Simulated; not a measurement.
Species: Po4+. Configuration: [Hg].

Method: scalar-relativistic Kohn-Sham, Wu-Cohen GGA, spin-polarised, spherical densities, finite nucleus; Fermi nuclear charge, rms radius 5.5628 fm; computed with a radial shooting solver on a logarithmic mesh with Libxc functionals.

Energy parts (eV):
| part | energy |
|---|---|
| total | -603572.33 |
| kinetic | 686505.06 |
| electron-nucleus | -1506826.19 |
| Hartree | 227636.42 |
| exchange-correlation | -10887.62 |

Orbitals (lengths in bohr, moments of r in powers of bohr; <r^-3> diverges for s and p1/2; r(90%) holds 90 % of the orbital's charge):
orbital,occ.,eigenvalue (eV),<r^-3>,r(90%),<r>,<r^2>
1s,2,-93244.62,-,0.0285,0.01554,0.0003357
2s,2,-16864.27,-,0.102,0.06540,0.005076
2p,6,-14399.52,32570,0.0974,0.05967,0.004358
3s,2,-4124.111,-,0.248,0.1688,0.03259
3p,6,-3421.995,7626,0.256,0.1711,0.03395
3d,10,-2725.501,911.3,0.240,0.1551,0.02815
4s,2,-990.3870,-,0.530,0.3702,0.1546
4p,6,-760.2414,1902,0.572,0.3954,0.1776
4d,10,-499.9555,202.4,0.616,0.4143,0.1979
4f,14,-214.2246,42.14,0.676,0.4289,0.2189
5s,2,-212.5624,-,1.15,0.8088,0.7322
5p,6,-146.8872,376.8,1.32,0.9192,0.9508
5d,10,-73.5172,28.17,1.72,1.156,1.531
5f,0,-20.4179,0.9746,4.00,2.552,7.675
6s,2,-53.9634,-,2.66,1.878,3.926
6p,0,-39.3444,57.74,3.22,2.256,5.678
6d,0,-23.8441,3.843,4.44,3.105,10.77

The highest occupied level is 6s at -53.963 eV. The electron density at the nucleus is 3.485e+06 e/bohr^3 (large components only). The density falls to 0.001 e/bohr^3 at r = 3.27 bohr.

The calculation behind this needed 0.39 s (wall time) on one thread (processor not recorded).
